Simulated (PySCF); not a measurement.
**Structure elucidation problem**

The spectra below were simulated for a compound C5H8O3.

$^{1}$H NMR (400 MHz, computed): δ 6.06 (m, 1H), 5.56 (m, 1H), 5.50 (m, 1H), 4.90 (d, 2H), 4.01 (s, 3H).

$^{13}$C{$^{1}$H} NMR (computed): δ 163.4 (C), 142.2 (CH), 118.9 (CH2), 70.5 (CH2), 56.1 (CH3).

PySCF 2.14 calculation with shieldings: GIAO PBE0/pcSseg-1 and GFN2-xTB structure; a single conformation, in vacuum, fast rotation and ring inversion assumed for equivalent nuclei, non-relativistic.

Chemical shifts δ = σref − σ; $^{1}$H (31.72 ppm), $^{13}$C (186.93 ppm) vs TMS, all at this level.

Problem. Which candidate is it?
A. C[C@H](O)/C=C/OC=O
B. C=CCOC(=O)OC
C. CO[C@@H](C)OC=C=O

Solution. B. 

1. Rings plus π bonds: 2 (no ring in the answer).
2. 5 carbon signals for 5 carbons: no two carbons are equivalent.
3. Carbon types of the structure: 1 × C, 1 × CH, 2 × CH2, 1 × CH3, which accounts for all hydrogens.
4. δC 163.4: carbonate carbon; it is a carbonyl in resonance with an O or N lone pair, the region of acids, esters and amides.
5. δC 142.2: alkene CH; as expected for a trigonal carbon in a double bond.
6. δC 118.9: terminal =CH2 carbon; an sp2 carbon of a C=C bond.
7. δC 70.5: allylic sp3 CH2 bonded to O; pulled downfield by the heteroatom.
8. δH 4.90: hydrogen on an allylic sp3 CH2 bonded to O; its carbon carries O, an electronegative neighbour.

The others: CO[C@@H](C)OC=C=O would give 4 signals for carbon-bound and other non-exchanging H, not 5; C[C@H](O)/C=C/OC=O has carbons computed at 161.8, 140.8, 128.9, 71.5, 25.8, with a different DEPT pattern.

Shifts are as computed. Against solution values, carbons near 30 ppm lie about +3 ppm off and those near 130 ppm about +5 ppm. Of 1211 compounds with measured shifts, 218 miss one by over three times the rms of a fit or turn the order of signals round; such compounds aren't used in these exercises. Multiplicities follow the n + 1 count of equivalent neighbours, as no J values were calculated; m marks all less simple cases, F and P coupling included.

Timing: 3 timed runs behind this (PBE0/pcSseg-1 NMR shielding; inputs of 16 atoms) took 18 to 36 s of wall time each, on one thread of Intel Xeon 6975P-C (where recorded). Some hosts were shared with other jobs, which can slow a run.
